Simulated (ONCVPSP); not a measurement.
# Building the ONCV potential for platinum (Pt) (PBE, scalar-relativistic).

The input file (ONCVPSP 4.0.1):

```
# ATOM AND REFERENCE CONFIGURATION
# atsym  z   nc   nv     iexc    psfile
  Pt 78.00   10    3        4      upf
#
#   n    l    f
    1    0    2.00
    2    0    2.00
    2    1    6.00
    3    0    2.00
    3    1    6.00
    3    2   10.00
    4    0    2.00
    4    1    6.00
    4    2   10.00
    4    3   14.00
    5    0    2.00
    5    1    6.00
    5    2    8.00
#
# PSEUDOPOTENTIAL AND OPTIMIZATION
# lmax
    2
#
#   l,   rc,      ep,       ncon, nbas, qcut
    0    1.15    0.00    3    6    5.40
    1    1.70    0.00    4    9   10.00
    2    1.85    0.00    4    9    9.90
#
# LOCAL POTENTIAL
# lloc, lpopt,  rc(5),   dvloc0
    4    5    0.80    6.00
#
# VANDERBILT-KLEINMAN-BYLANDER PROJECTORs
# l, nproj, debl
    0    2    1.20
    1    1    2.70
    2    3    3.20
#
# MODEL CORE CHARGE
# icmod, fcfact, rcfact
    1    0.40    0.00
#
# LOG DERIVATIVE ANALYSIS
# epsh1, epsh2, depsh
   -6.00    5.00    0.04
#
# OUTPUT GRID
# rlmax, drl
    6.00    0.01
#
# TEST CONFIGURATIONS
# ncnf
    4
# nvcnf
#   n    l    f
    4
    5    0    2.00
    5    1    6.00
    5    2    9.00
    6    0    1.00
#
    3
    5    0    2.00
    5    1    6.00
    5    2    9.00
#
    3
    5    0    2.00
    5    1    6.00
    5    2    7.00
#
    3
    5    0    2.00
    5    1    6.00
    5    2   10.00
#
```

Command:

```bash
oncvpsp.x < Pt.dat > Pt.out
```

The program printed (shortened: citation, most of the input echo, consistency checks and plot data are left out):

```
ONCVPSP  (Optimized Norm-Conservinng Vanderbilt PSeudopotential)
scalar-relativistic version 4.0.1

#   n    l    f        energy (Ha)
    1    0    2.00    -2.8833645E+03
    2    0    2.00    -5.0715874E+02
    2    1    6.00    -4.3956215E+02
    3    0    2.00    -1.1971931E+02
    3    1    6.00    -1.0003817E+02
    3    2   10.00    -7.8717014E+01
    4    0    2.00    -2.6332953E+01
    4    1    6.00    -1.9880081E+01
    4    2   10.00    -1.2048652E+01
    4    3   14.00    -3.3477511E+00
    5    0    2.00    -4.5116062E+00
    5    1    6.00    -2.8239775E+00
    5    2    8.00    -9.5099938E-01

Reference configufation results
  iterations    23
  all-electron total energy (Ha)   -1.84124439D+04

Begin loop to  construct optimized pseudo wave functions
and semi-local pseudopoentials for all angular momenta

WARNING wellstate: negative energy specified for n= 6 l=  0
WARNING scattering state with energy  0.25000000
WARNING will be used for the first projector

   Wellstate for l =  0  n =  7
     eigenvalue =   0.2500
     asymptotic potential =   0.7500
     half-point radius =  3.2979

Calculating optimized projector #   1

 for l=   0

    Fraction of norm inside rc  0.765431
    Optimizing pswf for qcut=   5.40 a_B^-1,  ecut=  14.60 Ha
    Residual kinetic energy error=  4.46D-02 Ha

    Energy error per electron        Cutoff
         Ha          eV             Ha
         0.01000     0.27211       54.05
         0.00100     0.02721       93.92

Calculating optimized projector #   2

 for l=   0

    Fraction of norm inside rc  0.024234
    Optimizing pswf for qcut=   5.40 a_B^-1,  ecut=  14.60 Ha
    Residual kinetic energy error=  1.06D-02 Ha

    Energy error per electron        Cutoff
         Ha          eV             Ha
         0.01000     0.27211       14.78
         0.00100     0.02721       37.89
         0.00010     0.00272       75.73
         0.00001     0.00027      112.62

Calculating optimized projector #   1

 for l=   1

    Fraction of norm inside rc  0.931581
    Optimizing pswf for qcut=  10.01 a_B^-1,  ecut=  50.05 Ha
    Residual kinetic energy error=  7.27D-09 Ha

    Energy error per electron        Cutoff
         Ha          eV             Ha
         0.01000     0.27211       11.77
         0.00100     0.02721       26.32
         0.00010     0.00272       33.14
         0.00001     0.00027       38.09

   Wellstate for l =  2  n =  7
     eigenvalue =   2.2490
     asymptotic potential =   2.7490
     half-point radius =  3.0510

   Wellstate for l =  2  n =  8
     eigenvalue =   5.4490
     asymptotic potential =   5.9490
     half-point radius =  2.9265

Calculating optimized projector #   1

 for l=   2

    Fraction of norm inside rc  0.732536
    Optimizing pswf for qcut=   9.90 a_B^-1,  ecut=  49.03 Ha
    Residual kinetic energy error=  2.17D-09 Ha

    Energy error per electron        Cutoff
         Ha          eV             Ha
         0.01000     0.27211       15.92
         0.00100     0.02721       21.20
         0.00010     0.00272       26.05
         0.00001     0.00027       30.62

Calculating optimized projector #   2

 for l=   2

    Fraction of norm inside rc  0.096795
    Optimizing pswf for qcut=   9.90 a_B^-1,  ecut=  49.03 Ha
    Residual kinetic energy error=  2.04D-09 Ha

    Energy error per electron        Cutoff
         Ha          eV             Ha
         0.01000     0.27211       15.71
         0.00100     0.02721       20.61
         0.00010     0.00272       24.33
         0.00001     0.00027       27.27

Calculating optimized projector #   3

 for l=   2

    Fraction of norm inside rc  0.096168
    Optimizing pswf for qcut=   9.90 a_B^-1,  ecut=  49.03 Ha
    Residual kinetic energy error=  9.75D-08 Ha

    Energy error per electron        Cutoff
         Ha          eV             Ha
         0.01000     0.27211       17.48
         0.00100     0.02721       23.36
         0.00010     0.00272       27.71
         0.00001     0.00027       38.12

Construct Vanderbilt / Kleinmman-Bylander projectors

B matrix Hermiticity error, ll=   0
   1   2   -7.1797E-04

  Orthonormal projector coefficients  2.8355E+01  6.5660E+00

B matrix Hermiticity error, ll=   2
   1   2   -3.4316E-04
   1   3    5.0335E-04
   2   3    2.3288E-04

  Orthonormal projector coefficients  1.3962E+01  2.5882E+00  2.3216E-01

Model core correction analysis
  based on d2Exc/dn_idn_j

d2excae - all-electron derivatives

   -2.979998D-02   -2.560076D-02   -1.335430D-02
   -2.561804D-02   -2.500718D-02   -1.612992D-02
   -1.349269D-02   -1.638939D-02   -1.521510D-02

d2excps - pseudofunction derivatives with no core correction

   -4.805608D-02   -3.447070D-02   -1.641363D-02
   -3.449028D-02   -3.105518D-02   -1.829906D-02
   -1.655664D-02   -1.856675D-02   -1.605116D-02

rms 2nd derivative error    7.860933E-03

Polynomial model core charge

d2excps - pseudofunction derivatives with core correction

   -2.598561D-02   -2.363262D-02   -1.349836D-02
   -2.364987D-02   -2.370278D-02   -1.606058D-02
   -1.363669D-02   -1.631999D-02   -1.530003D-02

rms 2nd derivative error    1.634916E-03

Pseudoatom total energy -120.145300

Diagnostic tests using Vanderbilt-Kleinman-Bylander pseudopotentials
  1 or more projectors used as specified by nproj input data

   l    rcore       rmatch      e in        delta e   norm test  slope test

   0   1.1550224   1.1900914  -4.5116062   0.0002813   1.0001951   1.0003235
   0   1.1550224   1.1900914   0.2500000  -0.0000957   1.0005364   1.0005364

   1   1.7039590   1.7556949  -2.8239775  -0.0000017   0.9999968   0.9999981

   2   1.8528100   1.9090653  -0.9509994   0.0000024   1.0001151   1.0001353
   2   1.8528100   1.9090653   2.2490006   0.0000788   1.0003146   1.0003146
   2   1.8528100   1.9090653   5.4490006   0.0000988   1.0005167   1.0005167

 Testing for bound ghosts
   n   l    E NL Schr. Eq   E Basis Diag.   E Cutoff

   1   0       -4.511325       -4.511045     95.25

   2   1       -2.823979       -2.823968    104.89

   3   2       -0.950997       -0.950710    161.55

 Testing for highly-localized positive-energy ghosts
       l    <radius>/rc     E Basis Diag.   E Cutoff

       0        0.225753       -1.903305     95.25  WARNING - GHOST(+)

Test configuration 0

   n   l     f        eae           eps        diff
   1   0  2.0000-2883.36447650
   2   0  2.0000 -507.15873813
   2   1  6.0000 -439.56215014
   3   0  2.0000 -119.71931376
   3   1  6.0000 -100.03816843
   3   2 10.0000  -78.71701409
   4   0  2.0000  -26.33295258
   4   1  6.0000  -19.88008133
   4   2 10.0000  -12.04865177
   4   3 14.0000   -3.34775115
   5   0  2.0000   -4.51160619   -4.51132486    2.81D-04
   5   1  6.0000   -2.82397749   -2.82397918   -1.69D-06
   5   2  8.0000   -0.95099938   -0.95099701    2.37D-06

    Total energies and differences
      AE_ref= -1.84124439D+04  AE_tst= -1.84124439D+04  dif=  0.00D+00
      PS_ref= -1.20145300D+02  PS_tst= -1.20145300D+02  dif=  1.42D-13
      PSP excitation error= -1.42D-13

Test configuration 1

   n   l     f        eae           eps        diff
   1   0  2.0000-2882.58977367
   2   0  2.0000 -506.38549181
   2   1  6.0000 -438.78887724
   3   0  2.0000 -118.94638657
   3   1  6.0000  -99.26524108
   3   2 10.0000  -77.94410828
   4   0  2.0000  -25.56009571
   4   1  6.0000  -19.10726267
   4   2 10.0000  -11.27592159
   4   3 14.0000   -2.57529182
   5   0  2.0000   -3.74179352   -3.74078500    1.01D-03
   5   1  6.0000   -2.05865417   -2.05846705    1.87D-04
   5   2  9.0000   -0.22568882   -0.22571227   -2.34D-05
   6   0  1.0000   -0.20797764   -0.20780022    1.77D-04

    Total energies and differences
      AE_ref= -1.84124439D+04  AE_tst= -1.84135155D+04  dif= -1.07D+00
      PS_ref= -1.20145300D+02  PS_tst= -1.21216980D+02  dif= -1.07D+00
      PSP excitation error=  5.58D-05

Test configuration 2

   n   l     f        eae           eps        diff
   1   0  2.0000-2882.89240984
   2   0  2.0000 -506.68531004
   2   1  6.0000 -439.08875233
   3   0  2.0000 -119.24688898
   3   1  6.0000  -99.56574982
   3   2 10.0000  -78.24436605
   4   0  2.0000  -25.86106209
   4   1  6.0000  -19.40820667
   4   2 10.0000  -11.57675623
   4   3 14.0000   -2.87621042
   5   0  2.0000   -4.04436786   -4.04465236   -2.84D-04
   5   1  6.0000   -2.36315234   -2.36326218   -1.10D-04
   5   2  9.0000   -0.52566799   -0.52559581    7.22D-05

    Total energies and differences
      AE_ref= -1.84124439D+04  AE_tst= -1.84131776D+04  dif= -7.34D-01
      PS_ref= -1.20145300D+02  PS_tst= -1.20879082D+02  dif= -7.34D-01
      PSP excitation error=  4.28D-05

Test configuration 3

   n   l     f        eae           eps        diff
   1   0  2.0000-2883.90083496
   2   0  2.0000 -507.69692379
   2   1  6.0000 -440.10034570
   3   0  2.0000 -120.25504433
   3   1  6.0000 -100.57389057
   3   2 10.0000  -79.25320425
   4   0  2.0000  -26.86717748
   4   1  6.0000  -20.41421329
   4   2 10.0000  -12.58272502
   4   3 14.0000   -3.88099001
   5   0  2.0000   -5.03602414   -5.03510988    9.14D-04
   5   1  6.0000   -3.33861310   -3.33866558   -5.25D-05
   5   2  7.0000   -1.42458938   -1.42477321   -1.84D-04

    Total energies and differences
      AE_ref= -1.84124439D+04  AE_tst= -1.84112599D+04  dif=  1.18D+00
      PS_ref= -1.20145300D+02  PS_tst= -1.18961025D+02  dif=  1.18D+00
      PSP excitation error= -3.23D-04

Test configuration 4

   n   l     f        eae           eps        diff
   1   0  2.0000-2882.50134383
   2   0  2.0000 -506.29345900
   2   1  6.0000 -438.69694839
   3   0  2.0000 -118.85496228
   3   1  6.0000  -99.17382658
   3   2 10.0000  -77.85240507
   4   0  2.0000  -25.46897974
   4   1  6.0000  -19.01609151
   4   2 10.0000  -11.18457832
   4   3 14.0000   -2.48402713
   5   0  2.0000   -3.65290166   -3.65360798   -7.06D-04
   5   1  6.0000   -1.97467561   -1.97497014   -2.95D-04
   5   2 10.0000   -0.16395573   -0.16390061    5.51D-05

    Total energies and differences
      AE_ref= -1.84124439D+04  AE_tst= -1.84135162D+04  dif= -1.07D+00
      PS_ref= -1.20145300D+02  PS_tst= -1.21217519D+02  dif= -1.07D+00
      PSP excitation error= -4.58D-05
```

Note: ghosts flagged at negative energy: s at -51.8 eV; no localised positive-energy state flagged. A true bound ghost makes a file unfit for plane-wave use.

The run took about 5.6 s on one core of a shared server CPU.
